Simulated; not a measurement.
Basis sets compared for WS2(OMe)2 (C₂H₆O₂S₂W). Total charge 0; singlet. Geometry PBE-D4/def2-SVP. The program on 4 threads of Arm Neoverse V1 on a shared host; times are rough, and most runs start from earlier orbitals.

```xyz
13

C     0.868    0.772   -2.746
C    -0.217   -0.300    2.958
O     0.658    0.582   -1.363
O     0.131   -0.032    1.617
S    -0.405   -2.436   -0.579
S    -2.476    0.356   -0.358
W    -0.435   -0.320   -0.143
H     1.052   -0.202   -3.248
H     1.754    1.426   -2.884
H    -0.018    1.258   -3.208
H    -1.239    0.079    3.178
H     0.511    0.210    3.623
H    -0.184   -1.394    3.155
```

In the def2 sets W takes a core potential; there is no spin–orbit coupling. No other spin state of charge 0 was run. Another isomer (singlet) lies 0.28 eV lower at PBE0-D4/def2-TZVP; other spin states weren't run for this one.

| level | functions | energy (Eh) | HOMO (eV) | LUMO (eV) | wall time |
| --- | --- | --- | --- | --- | --- |
| PBE-D4/def2-SVP | 154 | -1092.9640 | -5.71 | -2.97 | 2.4 s |
| PBE0-D4/def2-SVP | 154 | -1092.9588 | -6.84 | -2.39 | 3.4 s |

Question: Estimate the rows for PBE-D4/def2-TZVP (with forces), PBE0-D4/def2-TZVP.

Answer: 
```csv
level,functions,energy (Eh),HOMO (eV),LUMO (eV),wall time
PBE-D4/def2-TZVP (with forces),274,-1093.5201,-5.74,-3.05,5 s
PBE0-D4/def2-TZVP,274,-1093.5137,-6.82,-2.42,7.5 s
```
